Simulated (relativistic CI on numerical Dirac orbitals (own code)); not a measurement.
Computed by Dirac-Coulomb-Breit CI, KLI orbitals optimised for each configuration, QED by a radiative potential, unscaled Slater integrals (own radial code, finite nucleus).

Configuration list (outside the closed core [Ar] 3d10): 4s²4p⁶4d⁸, 4s²4p⁶4d⁷4f, 4s²4p⁵4d⁹, 4s²4p⁵4d⁸4f, 4s4p⁶4d⁹, 4s4p⁶4d⁸4f, 4s²4p⁶4d⁷5s, 4s²4p⁶4d⁶4f5s, 4s²4p⁶4d⁷5p, 4s²4p⁵4d⁸5s, 4s²4p⁶4d⁶5s5p, 4s²4p⁶4d⁷5f, 4p⁶4d⁹4f, 4s²4p⁶4d⁷6p, 4s4p⁶4d⁸5p, 4p⁶4d⁹5p, 4p⁶4d¹⁰, 4p⁵4d¹⁰4f, 4p⁶4d⁹5s, 4p⁵4d¹⁰5s, 4p⁵4d⁹4f5s. Double excitations out of closed p, d and f shells are left out; levels of such configurations are missing from the list, as are those of other unlisted configurations, and high levels can miss mixing partners.

At this charge energies of transitions that change n are usually good to better than 1 %, and those within a shell (Δn = 0) to a few per cent.

Outline of the computed level scheme of Mc LXXII. Lowest level of each configuration: 4s²4p⁶4d⁸ ³F4 at 0.000 eV; 4s²4p⁶4d⁷4f ³G°4 at 388.723 eV; 4s²4p⁵4d⁹ ³F°4 at 528.639 eV.

Some strong electric-dipole decays among the lowest 45 levels: 4s²4p⁶4d⁷4f ³G°5 → 4s²4p⁶4d⁸ ³F4 (2.0e+12 s⁻¹); 4s²4p⁶4d⁷4f ³F°3 → 4s²4p⁶4d⁸ ¹D2 (1.8e+12 s⁻¹); 4s²4p⁶4d⁷4f ³D°1 → 4s²4p⁶4d⁸ ¹S0 (1.2e+12 s⁻¹); 4s²4p⁵4d⁹ ¹D°2 → 4s²4p⁶4d⁸ ¹D2 (1.1e+12 s⁻¹); 4s²4p⁶4d⁷4f ³F°4 → 4s²4p⁶4d⁸ ³F4 (1.0e+12 s⁻¹); 4s²4p⁶4d⁷4f ³P°1 → 4s²4p⁶4d⁸ ¹D2 (7.5e+11 s⁻¹); 4s²4p⁵4d⁹ ³F°4 → 4s²4p⁶4d⁸ ³F4 (5.7e+11 s⁻¹); 4s²4p⁶4d⁷4f ³D°2 → 4s²4p⁶4d⁸ ¹D2 (5.6e+11 s⁻¹).

LS names give the leading component of a level, which can be under half, so a name can repeat, a term be missing and a line seem to break the LS rules.

Time and hardware: the calculation behind this took 3.4 s of wall time on one thread of Arm Neoverse V1. The host was shared with other jobs, which can slow a run.
